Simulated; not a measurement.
Someone proposes this structure and relaxes it. AsH3, start shape: T-shaped.

```xyz
4

As    -0.3887     0.0000     0.0000
H     -0.3887     0.0000     1.5547
H     -0.3887     0.0000    -1.5547
H      1.1660     0.0000     0.0000
```
Charge 0, spin multiplicity 1.

Level of theory: frozen-core CCSD(T)/def2-TZVP, restricted.

After 6 energy evaluations the energy has fallen by 35.0 kcal/mol and the intended bonds are there, in a shape that is trigonal planar. The end point (D3h): first-order saddle, 1124i cm⁻¹. The lowest imaginary mode moves mainly H2, H3, H4.
Pushed off the saddle, the structure relaxes by a further 39.7 kcal/mol and now the bonds are those of the previous point, in a shape that is pyramidal, angles summing to 277° (now against before: As–H 1.52 against 1.47 Å; sorted bond angles differing by up to 28°). The end point (C3v): minimum.

Final distances As1–H2 1.519 Å, As1–H3 1.519 Å, As1–H4 1.519 Å; angles at As1 92, 92, 92°.

Bonds are judged by distance (1.2 times the sum of covalent radii, 1.32 for bridging hydrogen, 1.5 where pieces are held stiffly; atoms across a flat four-ring of two O, N, S or halogen bridges, and doubly bridged s-block atoms, are not joined).
